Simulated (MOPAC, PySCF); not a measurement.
1,12-(ethynyl)2-para-carborane, neutral singlet in the gas phase. The geometry has D5d symmetry (within 0.05 Å) and had no frequency check at the DFT level, so a distortion to lower symmetry isn't ruled out.

Cartesian coordinates (Å):
```xyz
28

C     -0.7403     1.1863     0.6688
B      0.5360     1.5454    -0.4173
B     -0.5362    -1.5455     0.4173
B      1.0186    -0.9030     0.9986
B     -1.0188     0.9029    -0.9985
B      0.8572     0.8420     1.1859
B     -0.4993    -0.2353     1.5956
C      0.7402    -1.1864    -0.6688
B     -0.8574    -0.8420    -1.1858
B      0.4991     0.2352    -1.5955
B      1.6586     0.1975    -0.2455
B     -1.6587    -0.1976     0.2455
C     -1.4270     2.2874     1.2895
C     -2.0040     3.2124     1.8116
H     -2.5166     4.0350     2.2756
H      0.8293     2.6826    -0.6374
H     -0.8295    -2.6826     0.6374
H      1.7645    -1.6109     1.6071
H     -1.7646     1.6108    -1.6071
H      1.3651     1.5091     2.0372
H     -0.8979    -0.2882     2.7207
C      1.4270    -2.2874    -1.2895
C      2.0047    -3.2119    -1.8116
H      2.5174    -4.0343    -2.2758
H     -1.3652    -1.5092    -2.0372
H      0.8978     0.2881    -2.7207
H      2.8321     0.2253    -0.4683
H     -2.8323    -0.2253     0.4684
```
Charge 0, spin multiplicity 1.

All levels are single points at this geometry (PBE0-D3(BJ)/def2-SVP); Pople sets use spherical d functions. Orbital energies aren't observables, and empty levels follow the basis.

PBE/6-31G* in PySCF gives HOMO (eV) = -6.72.

### Question
Estimate the HOMO (eV) from each of these levels: CAM-B3LYP-D3(BJ)/def2-SVP in PySCF; PBE-D3(BJ)/def2-SVP in PySCF; PBE0-D3(BJ)/def2-SVP in PySCF; B3LYP/6-31G* in PySCF; HF/6-31G* in PySCF; AM1 in MOPAC; PM3 in MOPAC; PM6 in MOPAC; PM7 in MOPAC.

### Answer

```
level                               HOMO (eV)
----------------------------------  ---------
CAM-B3LYP-D3(BJ)/def2-SVP in PySCF      -9.41
PBE-D3(BJ)/def2-SVP in PySCF            -6.96
PBE0-D3(BJ)/def2-SVP in PySCF           -8.15
B3LYP/6-31G* in PySCF                   -7.62
HF/6-31G* in PySCF                     -10.46
AM1 in MOPAC                           -10.18
PM3 in MOPAC                           -11.27
PM6 in MOPAC                           -10.60
PM7 in MOPAC                           -11.19
```
